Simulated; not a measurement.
The bohrium ion Bh+, configuration [Rn] 5f14 6d4 7s2 (the NIST ground configuration).

All-electron calculation, Dirac Kohn-Sham, PBE, spin-unpolarised, spherical densities, finite nucleus; open shells fill j = l - 1/2 first; Fermi nuclear charge, rms radius 5.97 fm (estimated from 0.836 A^(1/3) + 0.57 fm). Program: a radial shooting solver on a logarithmic mesh with Libxc functionals.

Energy parts (hartree):
part                        energy
total                  -41792.5014
kinetic                 56862.8490
electron-nucleus      -113126.1600
Hartree                 15111.2504
exchange-correlation     -640.4408

Orbitals (lengths in bohr, moments of r in powers of bohr; <r^-3> diverges for s and p1/2):
| orbital | occ. | eigenvalue (hartree) | <r^-3> |
|---|---|---|---|
| 1s1/2 | 2 | -6220.012 | - |
| 2s1/2 | 2 | -1236.297 | - |
| 2p1/2 | 2 | -1201.746 | - |
| 2p3/2 | 4 | -893.4040 | 62090 |
| 3s1/2 | 2 | -326.8864 | - |
| 3p1/2 | 2 | -310.2709 | - |
| 3p3/2 | 4 | -236.5104 | 16500 |
| 3d3/2 | 4 | -210.4550 | 2980 |
| 3d5/2 | 6 | -197.1407 | 2063 |
| 4s1/2 | 2 | -90.88541 | - |
| 4p1/2 | 2 | -82.89959 | - |
| 4p3/2 | 4 | -62.28188 | 4727 |
| 4d3/2 | 4 | -49.79150 | 827.3 |
| 4d5/2 | 6 | -46.30508 | 553.5 |
| 4f5/2 | 6 | -29.86820 | 148.0 |
| 4f7/2 | 8 | -28.86325 | 135.2 |
| 5s1/2 | 2 | -22.49010 | - |
| 5p1/2 | 2 | -19.02799 | - |
| 5p3/2 | 4 | -13.36323 | 1290 |
| 5d3/2 | 4 | -8.31120 | 199.5 |
| 5d5/2 | 6 | -7.49063 | 130.5 |
| 6s1/2 | 2 | -3.86650 | - |
| 6p1/2 | 2 | -2.72383 | - |
| 6p3/2 | 4 | -1.70744 | 213.2 |
| 5f5/2 | 6 | -1.70605 | 23.05 |
| 5f7/2 | 8 | -1.55603 | 20.53 |
| 7s1/2 | 2 | -0.53756 | - |
| 6d3/2 | 4 | -0.49870 | 16.99 |
| 6d5/2 | 0 | -0.43243 | 10.15 |
| 7p1/2 | 0 | -0.32563 | - |
| 7p3/2 | 0 | -0.23582 | 18.85 |

The highest occupied level is 6d3/2 at -13.570 eV. The density falls to 0.001 e/bohr^3 at r = 4.37 bohr.

The calculation behind this needed 0.2 s of wall time on one thread (processor not recorded).
